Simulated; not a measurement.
Species: Sr XXXI. Configuration: [He] 2s2 2p4. All-electron calculation, scalar-relativistic Kohn-Sham, r2SCAN, spin-polarised, spherical densities, finite nucleus; open shells are filled with parallel spins first (spin-orbit coupling, left out, can overturn this in heavy ions); meta-GGA in the generalised Kohn-Sham scheme; Fermi nuclear charge, rms radius 4.224 fm. Program: a radial shooting solver on a logarithmic mesh with Libxc functionals.

Radial electron density D(r) = 4 pi r^2 rho(r):

```
   r/bohr * D(r) (the largest magnitude, 46.1, reaches the edge; | marks zero)
 0.003791 |      *
 0.004593 |         *
 0.005566 |            *
 0.006744 |                 *
 0.008171 |                      *
 0.009901 |                            *
    0.012 |                                   *
  0.01454 |                                         *
  0.01761 |                                                *
  0.02134 |                                                    *
  0.02586 |                                                      *
  0.03158 |                                                    *
  0.03827 |                                                *
  0.04637 |                                          *
  0.05618 |                                     *
  0.06808 |                                   *
  0.08249 |                                      *
  0.09995 |                                           *
   0.1211 |                                              *
   0.1467 |                                           *
   0.1778 |                                 *
   0.2154 |                    *
    0.261 |         *
   0.3163 |  *
   0.3832 |*
   0.4643 *
   0.5626 *
```

D(r) has 2 maxima, at r = 0.0263, 0.122 bohr, and minima at 0.0659 bohr, inside which lie 2.22 electrons.

The calculation behind this needed 0.06 s (wall time) on one thread (processor not recorded).
